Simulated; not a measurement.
Cu(CNMe)F (C2H3CuFN). Charge 0, multiplicity 1. Geometry PBE-D4/def2-SVP.

```
atom   x (Å)   y (Å)   z (Å)
 Cu1  -0.469  -0.984   2.471
  C2  -0.161  -0.339   0.847
  N3   0.049   0.091  -0.236
  C4   0.288   0.607  -1.524
  H5  -0.184  -0.039  -2.293
  H6   1.379   0.654  -1.725
  H7  -0.131   1.630  -1.615
  F8  -0.770  -1.621   4.075
```

Estimate the orbital energies around the gap (eV) with LDA (SPW92)/def2-TZVP, r2SCAN-D4/def2-TZVPD, PBE0-D4/def2-SVP, PBE0-D4/def2-TZVPD, BHLYP-D4/def2-TZVP.


```
orbital  LDA (SPW92)/def2-TZVP  r2SCAN-D4/def2-TZVPD  PBE0-D4/def2-SVP  PBE0-D4/def2-TZVPD  BHLYP-D4/def2-TZVP
 HOMO−9                  -9.68                 -9.80            -10.95              -11.09              -12.54
 HOMO−8                  -9.68                 -9.80            -10.95              -11.09              -12.54
 HOMO−7                  -8.58                 -8.66             -9.14               -9.90              -11.38
 HOMO−6                  -8.05                 -8.07             -8.93               -9.50              -11.18
 HOMO−5                  -8.05                 -8.07             -8.93               -9.50              -11.18
 HOMO−4                  -6.77                 -6.68             -8.17               -8.52              -10.54
 HOMO−3                  -6.77                 -6.68             -8.17               -8.52              -10.54
 HOMO−2                  -6.23                 -6.20             -6.94               -7.58               -9.19
 HOMO−1                  -6.23                 -6.20             -6.94               -7.58               -9.19
   HOMO                  -6.15                 -5.97             -6.81               -7.25               -8.62
   LUMO                  -2.34                 -1.97             -0.93               -1.29               -0.18
 LUMO+1                  -2.34                 -1.97             -0.93               -1.28               -0.18
 LUMO+2                  -0.49                 -0.23              0.75               -0.48                0.78
 LUMO+3                   0.05                  0.45              1.45                0.70                1.65
 LUMO+4                   1.02                  1.17              2.85                1.10                2.65
 LUMO+5                   1.34                  1.17              2.85                1.28                3.02
```

Time and hardware: 5 timed runs behind this (inputs of 8 atoms) took 0.95 to 4.1 s of wall time each (median 2.5 s), on 4 threads of Arm Neoverse V1. Among them: PBE0-D4/def2-SVP single point, 1.1 s; BHLYP-D4/def2-TZVP single point, 2.5 s; PBE0-D4/def2-TZVPD single point, 3 s; r2SCAN-D4/def2-TZVPD single point, 4.1 s. Launch command: `dft run in.yaml --threads 4 --pin off --events-out ev --progress --plain --max-ram 3916MiB`. This isn't a like-for-like benchmark. The hosts were shared with other jobs. The program was a development build.
